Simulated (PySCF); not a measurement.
PySCF was given this input:
```python
from pyscf import gto, scf, mcscf
import numpy

mol = gto.M(
    atom='''
F     0.00000000    0.00000000    0.00000000
''',
    basis='6-31g',
    spin=1,
    verbose=4,
)

mf = scf.ROHF(mol)
mf.kernel()
mc = mcscf.CASCI(mf, 5, 7)
mc.fix_spin_(ss=0.75)
mc.kernel()
occ = numpy.linalg.eigvalsh(mc.fcisolver.make_rdm1(mc.ci, mc.ncas, mc.nelecas))[::-1]
ss = mc.fcisolver.spin_square(mc.ci, mc.ncas, mc.nelecas)[0]
print('natural occupations', occ.round(4), ' <S^2>', round(ss, 4))
```

Question: What is the computed number of basis functions (CASCI(7,5)/6-31G (PySCF))?

Answer: 9

Question: Estimate the total energy that CASCI(7,5)/6-31G returns for this input.

Answer: -99.3709 Eh

Question: What is the computed natural occupations of the active orbitals (CASCI(7,5)/6-31G)?

Answer: 2.00, 2.00, 1.99, 1.00, 0.01. The active space holds only one of two degenerate virtual orbitals, so the two doubly occupied 2p orbitals, equivalent in the ROHF reference, get different occupations.

These values belong to the state on which the SCF converged, which isn't shown to be the lowest.
